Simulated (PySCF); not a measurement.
Cl₃GaH₂O, neutral, multiplicity 1. Atoms are numbered in the order given.

```xyz
7

Ga     0.0572     0.0561     0.0000
Cl    -0.9989     0.4728    -1.8533
Cl     2.2054     0.1369     0.0000
Cl    -0.9989     0.4728     1.8533
O     -0.4190    -1.9811     0.0000
H     -0.9748    -2.1467     0.7819
H     -0.9748    -2.1467    -0.7819
```
Charge 0, spin multiplicity 1.

Coordinates come from a B3LYP-D3(BJ)/def2-SVP optimisation. The structure was generated by enumeration; whether it is a known compound was not checked.

Method: B3LYP-D3(BJ)/def2-SVP run with PySCF.

Frequencies are harmonic and unscaled.

Computed harmonic wavenumbers and intensities:
```
mode  ν (cm⁻¹)  IR (km/mol)  Raman (Å⁴/amu)  depolarisation  moving atoms (share of kinetic energy)
----  --------  -----------  --------------  --------------  --------------------------------------
1          108          0.7             0.7            0.75                 Cl 45 %, O 44 %, H 11 %
2          109          6.4             1.6            0.75                         Cl 62 %, O 31 %
3          123          1.4             2.4            0.75                 Cl 61 %, Ga 23 %, O 8 %
4          135          5.1             2.2            0.75                Cl 49 %, Ga 23 %, O 21 %
5          151         37.1             0.8            0.61                 Cl 48 %, Ga 39 %, O 9 %
6          230         55.9             1.5            0.75                                  H 96 %
7          334         20.5             0.1            0.72                O 62 %, Ga 21 %, Cl 10 %
8          360          1.0            15.0            0.06                         Cl 88 %, O 10 %
9          425         70.9             2.9            0.75                        Cl 60 %, Ga 37 %
10         441         73.6             2.3            0.73                        Cl 56 %, Ga 38 %
11         555        352.1             1.2            0.13                          H 78 %, O 16 %
12         663         26.6             3.3            0.75                          H 87 %, O 10 %
13        1590         85.7             4.7            0.74                                  H 93 %
14        3714         67.0            76.4            0.09                                  H 96 %
15        3807        156.1            21.4            0.75                                  H 93 %
```
